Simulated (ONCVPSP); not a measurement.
# Pseudopotential generation for Pm: ONCV, LDA (Perdew-Zunger), scalar-relativistic.

- Element: Pm
- Generator: ONCVPSP 4.0.1
- Type: optimised norm-conserving Vanderbilt (ONCV)
- Functional: LDA (Perdew-Zunger)
- Relativity: scalar-relativistic
- Frozen core: [Kr] 4d10
- Valence charge: 15
- Reference configuration: 4f5 5s2 5p6 6s1.5 6p0.5
- Partial waves: 5s+6s: rc 2.60 bohr, ncon 5, nbas 8, qcut 5.1 1/bohr, 2 projectors; 5p+6p: rc 3.35 bohr, ncon 4, nbas 7, qcut 5.1 1/bohr, 2 projectors; d scattering state at 0.02 Ha: rc 2.90 bohr, ncon 3, nbas 6, qcut 2.8 1/bohr, 1 projector; 4f: rc 1.35 bohr, ncon 4, nbas 9, qcut 14.1 1/bohr, local
- Local potential: the f channel
- Core correction: none

In the d channel the program set the typed energies aside and used 0.050 Ha.

All-electron outer shells of the reference configuration (LDA (Perdew-Zunger), scalar-relativistic, ld1.x):

```csv
shell,level (eV),outermost node (bohr),outermost maximum (bohr)
4d,-123.27,0.29,0.60
5s,-42.64,0.70,1.29
5p,-23.40,0.75,1.46
6s,-4.06,1.73,3.63
4f,-2.98,–,0.64
6p,-1.58,2.09,4.96
```

Task: Estimate the cutoffs (Ha) at which the residual kinetic energy of the hardest occupied pseudo-wave falls to 1 and 0.1 mHa per electron.

Result: 77 Ha and 87 Ha.

Task: What does a ghost test show?

Result: Ghosts flagged at negative energy: s at -374.3 eV, p at -126.2 eV, d at -28.9 eV; no localised positive-energy state flagged. A true bound ghost makes a file unfit for plane-wave use.

Task: Which valence shell sets the plane-wave cutoff?

Result: 4f: 77 Ha for 1 mHa per electron, against 9 Ha for 5s.

Tests left out (the all-electron energies of this program are off by 10 to 40 meV for near-neutral 4f atoms).

Time and hardware: the ONCVPSP run behind this took 4.2 s of wall time on one thread (processor not recorded).
